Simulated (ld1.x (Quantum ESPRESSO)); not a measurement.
# An odd input for ld1.x (Quantum ESPRESSO) 7.5 (Mn)

Command:

```bash
ld1.x < Mn.in > Mn.out
```

Input:

```
&input
   title='Mn', zed=25., rel=1, dft='REVPBE', iswitch=3,
   config='[Ar] 3d5 4s0 4p0',
   nld=3, rlderiv=1.75, eminld=-7.0, emaxld=5.0, deld=0.02
 /
 &inputp
   pseudotype=2, tm=.true., lloc=2,
   nlcc=.false.,
   file_pseudopw='Mn.UPF', file_wfcaegen='ae.wfc', file_wfcncgen='nc.wfc', file_beta='beta', file_chi='chi'
 /
3
4S  1  0   0.00   0.00  1.60  1.60  0.0
3P  2  1   6.00   0.00  0.95  0.95  0.0
3D  3  3   5.00   0.00  1.05  1.05  0.0
 &test
   configts(1)='3p6 3d5 4s0 4p0'
 /
```

This is an input that runs to its end, with one change: angular momentum of 3D typed wrongly. The unchanged file is no sound one. Note: ghost state, extra bound levels that the all-electron valence spectrum of the same l lacks: s at -216.6 eV. A true bound ghost makes a file unfit for plane-wave use.

Q: How does the run end?

A: The program refuses the input: "read_psconfig: ps-label wrong?".

```
Program LD1 v.7.5

 %%%%%%%%%%%%%%%%%%%%%%%%%%%%%%%%%%%%%%%%%%%%%%%%%%%%%%%%%%%%%%%%%%%%%%%%%%%%%%
     Error in routine read_psconfig (3):
     ps-label wrong?
 %%%%%%%%%%%%%%%%%%%%%%%%%%%%%%%%%%%%%%%%%%%%%%%%%%%%%%%%%%%%%%%%%%%%%%%%%%%%%%

     stopping ...
```
